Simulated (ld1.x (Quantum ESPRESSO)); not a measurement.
# Scattering properties, PAW potential for ruthenium (Ru)

ruthenium, PAW, made with ld1.x (Quantum ESPRESSO) 7.5 (PBE, scalar-relativistic). Core [Ar] 3d10, reference 4s2 4p6 4d7 5s0.75 5p0.25. Waves: 4s (bound): rcut 1.45, rcutus 1.85 bohr; 5s (bound): rcut 1.45, rcutus 1.85 bohr; 4p (bound): rcut 1.60, rcutus 1.90 bohr; 5p (bound): rcut 1.60, rcutus 1.90 bohr; 4d (bound): rcut 1.00, rcutus 1.40 bohr; 4d channel at 0.55 Ry: rcut 1.00, rcutus 1.40 bohr. Local part: all-electron potential smoothed inside 1.60 bohr (lloc = -2). Core correction: Bessel-smoothed model core inside 0.75 bohr. Augmentation charge: BESSEL, radius 0.80 bohr.

The phase is arctan(r·u′/u) with u = r·R(r), unwrapped; energies in Ry, scanned from -8 to 5 Ry. A pole is an energy at which the radial function vanishes at the test radius. The pseudo phase is shifted by a multiple of π to meet the all-electron one at the reference energy, and phase errors are pseudo minus all-electron; the curves can meet again beyond the range given. Levels narrower than the energy grid can be missing from the lists of poles.

```csv
channel,radius (bohr),reference energy (Ry),"poles, all-electron","poles, pseudo",unbroken range about the reference energy with phases within 0.05 rad,phase error 1 Ry above the reference energy (rad)
s,2.06,-0.33,-5.46,"-5.46, 3.91",below 0.2,+1.093
p,2.06,-0.09,-3.08,-3.08,below 2.4,-0.001
d,2.06,-0.41,0.67,0.67,the whole range,+0.000
```

The ghost test of this file was not conclusive. Its overlap operator is not positive definite in a basis up to 400 Ry (lowest eigenvalue s -3.87), so the file is unfit for use: the generalised eigenproblem breaks down once the basis is large enough, and its test numbers describe a broken file.

Phases in the d channel:

```
E (Ry)  all-electron  pseudo
 -8.00         1.396   1.396
 -7.76         1.393   1.393
 -7.52         1.390   1.390
 -7.28         1.387   1.387
 -7.04         1.383   1.383
 -6.80         1.379   1.379
 -6.56         1.376   1.376
 -6.32         1.372   1.372
 -6.08         1.367   1.367
 -5.84         1.363   1.363
 -5.60         1.358   1.358
 -5.36         1.352   1.352
 -5.12         1.347   1.347
 -4.88         1.340   1.340
 -4.64         1.333   1.333
 -4.40         1.325   1.325
 -4.16         1.317   1.317
 -3.92         1.307   1.307
 -3.68         1.296   1.296
 -3.44         1.284   1.284
 -3.20         1.270   1.270
 -2.96         1.253   1.253
 -2.72         1.233   1.233
 -2.48         1.208   1.208
 -2.24         1.176   1.176
 -2.00         1.135   1.135
 -1.76         1.078   1.078
 -1.52         0.993   0.993
 -1.28         0.857   0.857
 -1.04         0.608   0.608
 -0.80         0.123   0.123
 -0.56        -0.560  -0.560
 -0.32        -1.035  -1.035
 -0.08        -1.280  -1.280
  0.16        -1.417  -1.417
  0.40        -1.503  -1.503
  0.64        -1.564  -1.564
  0.88        -1.611  -1.611
  1.12        -1.649  -1.649
  1.36        -1.681  -1.681
  1.60        -1.711  -1.711
  1.84        -1.740  -1.740
  2.08        -1.768  -1.768
  2.32        -1.796  -1.797
  2.56        -1.827  -1.827
  2.80        -1.861  -1.861
  3.04        -1.899  -1.899
  3.28        -1.944  -1.944
  3.52        -1.998  -1.998
  3.76        -2.065  -2.066
  4.00        -2.152  -2.153
  4.24        -2.268  -2.270
  4.48        -2.429  -2.432
  4.72        -2.654  -2.657
  4.96        -2.954  -2.957
```

The calculation behind this took 1.6 s on one thread (processor not recorded).
